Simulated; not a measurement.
CH₃Li, singlet, geometry from GFN2-xTB (such geometries of metal compounds can be far from the true shape).

The input:
Input:
```yaml
crystal:
  periodic: [false, false, false]
  atoms:
    - {symbol: Li, position_ang: [-1.06016004, -0.63223328, -0.93043488]}
    - {symbol: C, position_ang: [0.25388465, 0.15140575, 0.22281837]}
    - {symbol: H, position_ang: [0.80848215, -0.58431615, 0.81388903]}
    - {symbol: H, position_ang: [-0.16854159, 0.84826251, 0.95369206]}
    - {symbol: H, position_ang: [1.01723164, 0.72431898, -0.31318668]}
basis:
  gaussian:
    orbitals: 6-31G*
hamiltonian:
  xc: pbe
```

Q: Give the total energy at the level PBE/6-31G*.

A: -47.3007 Eh

Q: What number of basis functions does PBE/6-31G* give?

A: 36
